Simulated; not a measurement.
Correlation energies from several functionals, in hartree. Species: Zr4+ [Kr]; Am+ [Rn] 5f7 7s1; Al3+ [Ne]. Calculated with a radial shooting solver on a logarithmic mesh with Libxc functionals: non-relativistic Kohn-Sham, exchange-only B88, spin-polarised, spherical densities, point nucleus. Every spin shell is full or empty, so the densities are truly spherical. Functionals are evaluated on that one density, not self-consistently.

functional     Zr4+      Am+      Al3+
PW92        -3.4736  -9.9773  -0.84868
VWN5        -3.4892  -10.017  -0.85306
PZ          -3.4719  -9.9808  -0.84581
Wigner      -1.9383  -4.9837  -0.53208
Chachiyo    -3.4271  -9.8667  -0.83359
PBE         -1.8540  -5.9474  -0.38226
LYP         -1.8257  -5.1300  -0.42117
P86         -2.1132  -6.6689  -0.43113
OP (B88)    -1.7759  -5.0425  -0.42404
TPSS        -1.8574  -5.9431  -0.38564
revTPSS     -1.8814  -5.9882  -0.39482
SCAN        -1.8427  -6.0111  -0.37210
r2SCAN      -1.8592  -6.0227  -0.37539
Tao-Mo      -1.7768  -5.8320  -0.34608

Run times: 3 timed runs behind this took 0.09 to 0.3 s of wall time each, on one thread (processor not recorded).
